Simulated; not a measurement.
`B[O][AlH][BH2]` + `CNCN` → `BN(C)CN` + `[BH2][AlH][OH]`  (ligand exchange at a B–O bond)

Gas-phase electronic energies from the program, PBE0-D4/def2-TZVP geometries. CCSD(T)/CBS adds triple-zeta CCSD(T) − MP2 to the extrapolated MP2 energy (def2 sets, frozen cores). One conformer a species, not always the lowest.

`B[O][AlH][BH2]`:

Cartesian coordinates in Å:
```
B -0.365 -0.907 -2.016
O -0.229 -0.708 -0.706
Al -0.051 -0.440 0.956
B 0.492 1.516 1.567
H -1.438 -0.736 -2.537
H 0.588 -1.253 -2.668
H -0.314 -1.696 1.888
H -0.318 2.364 1.817
H 1.634 1.859 1.698
```

`CNCN`:

```xyz
12

C     0.131   -1.092    0.935
N     0.518   -0.617   -0.375
C     0.325    0.810   -0.567
N    -1.045    1.211   -0.760
H    -0.951   -0.997    1.061
H     0.372   -2.152    1.033
H     0.613   -0.548    1.766
H     1.484   -0.855   -0.559
H     0.717    1.400    0.279
H     0.898    1.095   -1.454
H    -1.578    1.127    0.095
H    -1.483    0.617   -1.454
```

`BN(C)CN`:

```xyz
14

B    -1.100    1.106    0.069
N     0.025    0.318    0.232
C     1.099    0.666    1.137
C     0.302   -0.950   -0.458
N    -0.669   -1.422   -1.385
H    -1.182    2.117    0.706
H    -1.968    0.784   -0.689
H     1.238   -0.112    1.897
H     0.872    1.606    1.636
H     2.047    0.774    0.597
H     0.457   -1.717    0.311
H     1.261   -0.838   -0.981
H    -1.563   -1.574   -0.936
H    -0.818   -0.758   -2.134
```

`[BH2][AlH][OH]`:

Z-matrix (Å, degrees):
```
B
Al 1 2.121
H 1 1.199 2 122.7
H 1 1.199 2 122.7 3 -178.8
O 2 1.703 1 116.4 3 -90.7
H 2 1.595 1 125.1 3 89.3
H 5 0.956 2 123.0 1 179.9
```

```
             level  ΔE (kJ/mol)
CCSD(T)/def2-TZVPP        -16.7
    CCSD/CBS(def2)        -12.0
```

**Question.** What does CCSD(T)/CBS give? (Best estimate.)

**Answer.** The calculation gave: -16.5 kJ/mol. The listed levels differ from it by -0.2, 4.5 kJ/mol.

Largest T1 diagnostic among the species: 0.014.

In def2-TZVPP, CCSD(T) changes the Hartree–Fock value by −30.3 kJ/mol (the triples alone add −4.5 kJ/mol) and MP2 changes it by −33.1 kJ/mol. The D4 term adds −4.3 kJ/mol with B3LYP and −2.3 kJ/mol with PBE0; it sums over pairs of atoms, weighted by their polarisabilities, and B3LYP, whose exchange is more repulsive, gets the larger term.

B3LYP here is the variant with VWN-RPA as its local correlation; programs differ in this.

CCSD(T)/CBS has its own doubt, a few kJ/mol and more with outer-core shells, so smaller differences from it don't rank the levels.

Wall-clock times of runs on species here (7 to 14 atoms): PBE0-D4/def2-TZVPP single point (4 runs), 1.2 to 3.7 s each on 2 to 4 threads; PBE0-D4/def2-TZVP relaxation (4 runs), 9 to 25 s each on 2 to 4 threads; CCSD(T)/def2-TZVPP single point (4 runs), 18 s to 8.4 min each on 2 to 4 threads; PBE0-D4/def2-TZVP vibrational analysis (3 runs), 46 s to 2.9 min each on 2 threads. They ran on various AMD EPYC and Arm Neoverse processors. The hosts were shared, and the program was a development build.
